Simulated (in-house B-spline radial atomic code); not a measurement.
Ionisation energies with and without relativity, with size and susceptibility from the Dirac run. Dirac energy differences include first-order Breit, QED and recoil terms. NIST's values go from ground level to ground level; the uncertainty of those that are theory runs from under 0.1 % in few-electron ions to several per cent in heavy many-electron ones. Computed with an all-electron radial atomic-structure program (B-spline basis): non-relativistic Hartree-Fock and Dirac-Hartree-Fock, averages of the configuration (point nuclei without relativity, finite nuclei with it).

| ion | configuration | configuration after | ionisation non-relativistic (eV) | ionisation Dirac Breit and QED (eV) | tabulated value (eV) | tabulated kind | radius at density 0.001 (bohr) | diamagnetic susceptibility (10⁻⁶ cm³/mol) |
| --- | --- | --- | --- | --- | --- | --- | --- | --- |
| Rb3+ | [Ar] 3d10 4s2 4p4 | [Ar] 3d10 4s2 4p3 | 52.38 | 52.51 | 52.2 | semi-empirical | 3.219 | -17.324 |
| Ag3+ | [Kr] 4d8 | [Kr] 4d7 | ? | ? | ? | tabulated theory | ? | ? |
| Gd3+ | [Xe] 4f7 | [Xe] 4f6 | ? | ? | ? | semi-empirical | ? | ? |
| Tm3+ | [Xe] 4f12 | [Xe] 4f11 | 47.34 | 41.53 | 42.41 | semi-empirical | 3.09 | -25.749 |
| U3+ | [Rn] 5f3 | [Rn] 5f2 | 36.63 | 29.71 | 36.7 | measured | 3.604 | -41.245 |

Question: Fill in the row of Ag3+.

Answer: ionisation non-relativistic (eV): 50.70; ionisation Dirac Breit and QED (eV): 50.02; tabulated value (eV): 49; radius at density 0.001 (bohr): 3.043; diamagnetic susceptibility (10⁻⁶ cm³/mol): -20.525.

Question: Fill in the row of Gd3+.

Answer: ionisation non-relativistic (eV): 44.45; ionisation Dirac Breit and QED (eV): 39.68; tabulated value (eV): 44.44; radius at density 0.001 (bohr): 3.241; diamagnetic susceptibility (10⁻⁶ cm³/mol): -27.799.

Time and hardware: 20 timed runs behind this needed 0.05 to 2.4 s of wall time each (median 0.65 s), on one thread (processor not recorded).
